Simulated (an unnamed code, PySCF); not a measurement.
Gas-phase reaction 2 R1 → P1 + 2 P2, each structure at its B3LYP-D3(BJ)/def2-TZVP stationary point, reached from a drawn start (curvature not checked).
R1, CH4 (SMILES C) (charge 0, multiplicity 1):
```xyz
5

C      0.000     0.000     0.000
H     -0.711    -0.284    -0.774
H      0.116     1.083     0.007
H     -0.367    -0.332     0.970
H      0.963    -0.467    -0.203
```
P1: C2H4 (SMILES C=C), charge 0, multiplicity 1.
P2, H2 (SMILES [H][H]) (charge 0, multiplicity 1):
```xyz
2

H      0.37201     0.00000     0.00000
H     -0.37201     0.00000     0.00000
```

P less R. No zero-point or thermal terms.

Frozen-core correlation throughout.

The values were computed with the unnamed code (Gaussian basis) for Hartree–Fock, density functionals and correlated methods; PySCF for the D3/D4 terms. No computed number here is a measurement.

PBE/def2-TZVPP gives 59.45 kcal/mol for the reaction energy.

Problem. How do the other levels lie against it? Give each less PBE: PBE-D3(BJ)/def2-TZVPP, r2SCAN/def2-TZVPP, PBE0/def2-TZVPP, wB97M-V/def2-TZVPP, B2PLYP/def2-TZVPP, MP2/cc-pVQZ, CCSD(T)/cc-pVQZ.

Solution. PBE-D3(BJ)/def2-TZVPP -0.11; r2SCAN/def2-TZVPP 1.25; PBE0/def2-TZVPP 3.50; wB97M-V/def2-TZVPP 0.08; B2PLYP/def2-TZVPP -0.71; MP2/cc-pVQZ -0.34; CCSD(T)/cc-pVQZ -1.37 kcal/mol. 3 of 7 lie above PBE; the widest gap is to PBE0/def2-TZVPP.

The unnamed code is an electronic-structure program.
